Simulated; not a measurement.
A set of 12 reactions (group exchange), with CCSD(T)/CBS values in kJ/mol:

```csv
reaction,ΔE
`N=C=C(F)[SeH]` + CH₃OH → `OC[SeH]` + `N=C=CF`,-2.1
`BCCO` + `C=CO[Si](Cl)(Cl)Cl` → `B[Si](Cl)(Cl)Cl` + `C=COCCO`,178.3
`CC(O)=S` + `[BH2][GeH2][F]` → `[BH2][GeH]([CH3])[F]` + `OC=S`,9.0
`B/C(C)=C/F` + `C1O[AsH][SiH2]1` → `BC1O[AsH][SiH2]1` + `C/C=C\F`,15.3
`O=CO[SiH2]CO` + `O[SiH2]C=S` → `OC[SiH2][SiH2]O` + `O=COC=S`,155.9
`C/N=C\[Se][AlH2]` + `C=CCC` → `CC/C=[CH]/[AlH2]` + `C/N=C/[SeH]`,113.1
`CC(=O)C(C)C(C)=O` + `C=CCl` → `C=C(Cl)C(C)=O` + `CCC(C)=O`,-3.9
`[SiH3][Se][GeH3]` + `BC[SiH3]` → `B[CH]([SiH3])[GeH3]` + `[SiH3][SeH]`,57.2
`C=C=C([SiH3])CCl` + `CI` → `ClCCI` + `C=C=C[SiH3]`,-4.0
`BB1CN1` + `FCCl` → `B1CN1` + `BC(F)Cl`,-10.3
`N=C([SiH3])[SiH3]` + CH₄ → `CC(=N)[SiH3]` + SiH₄,12.4
`OB(O)[SiH2]F` + `CC(O)F` → `CC(O)(F)[SiH2]F` + `OBO`,-4.0
```

Computed with an electronic-structure code on PBE0-D4/def2-TZVP structures; ΔE is electronic, products minus reactants. CCSD(T)/CBS adds triple-zeta CCSD(T) − MP2 to the extrapolated MP2 energy (def2 sets, frozen cores). This one scheme is used for every species. Double bonds are as drawn, so ΔE can hold a change between cis and trans. Functionals use def2-TZVPP. B3LYP here is the variant with VWN-RPA as its local correlation; programs differ in this. Elements past krypton have def2 core potentials. For As, Ge, I, Se outer-core shells are correlated without core-valence functions, which leaves a few kJ/mol of doubt a bond. Scalar relativity is left out up to krypton. One conformer a species, not always the lowest. Close contacts that the SMILES don't draw, and that count in the energies: Cl···B 2.15 Å in `BC(F)Cl`.

**Question.** Give the mean, mean absolute and largest difference (level minus CCSD(T)/CBS, kJ/mol) for: PBE-D4, PBE0-D4, B3LYP-D4, ωB97X-V, ωB97M-V, r2SCAN, PBE0, HF/def2-TZVPP, SCS-MP2/def2-TZVPP, CCSD/def2-TZVPP, HF/def2-QZVPP, MP2/def2-QZVPP, SCS-MP2/def2-QZVPP, CCSD/CBS(def2). (Best estimate.)

**Answer.** The program gave:
```csv
level,mean,mean absolute,largest
PBE-D4,-3.9,7.9,-37.8
PBE0-D4,-1.8,6.2,-26.3
B3LYP-D4,0.1,4.0,-12.9
ωB97X-V,-0.9,4.8,-13.2
ωB97M-V,-0.7,3.2,-7.9
r2SCAN,-1.4,4.6,-19.9
PBE0,-2.7,7.3,-28.1
HF/def2-TZVPP,4.3,9.8,22.5
SCS-MP2/def2-TZVPP,0.5,2.6,-7.0
CCSD/def2-TZVPP,-0.3,2.3,-7.8
HF/def2-QZVPP,4.5,10.2,22.8
MP2/def2-QZVPP,1.3,3.1,10.0
SCS-MP2/def2-QZVPP,1.3,2.9,6.4
CCSD/CBS(def2),0.8,1.9,5.6
```

The largest T1 diagnostic in the set is 0.018, for `O=COC=S` (customary mark 0.02).

CCSD(T)/CBS is a level of theory with its own doubt, and the functionals carry their triple-zeta basis error, so these figures describe this set and don't rank the functionals.

Wall-clock times of runs on species here (5 to 18 atoms): PBE-D4/def2-TZVPP single point (48 runs), 0.3 to 13 s each on 2 to 4 threads, plus one NVIDIA H100 GPU for 4 of the runs; B97M-V/def2-TZVPP single point (30 runs), 1 to 19 s each on 2 to 4 threads; PBE0-D4/def2-TZVP relaxation (47 runs), 0.85 to 96 s each on 2 to 4 threads, plus one NVIDIA H100 GPU for 5 of the runs; PBE0-D4/def2-TZVP vibrational analysis (30 runs), 1.7 s to 3.9 min each on 2 to 4 threads. They ran on various AMD EPYC, Arm Neoverse and Intel Xeon processors (where recorded). Some hosts and some GPUs were shared with other jobs. The program was a development build.
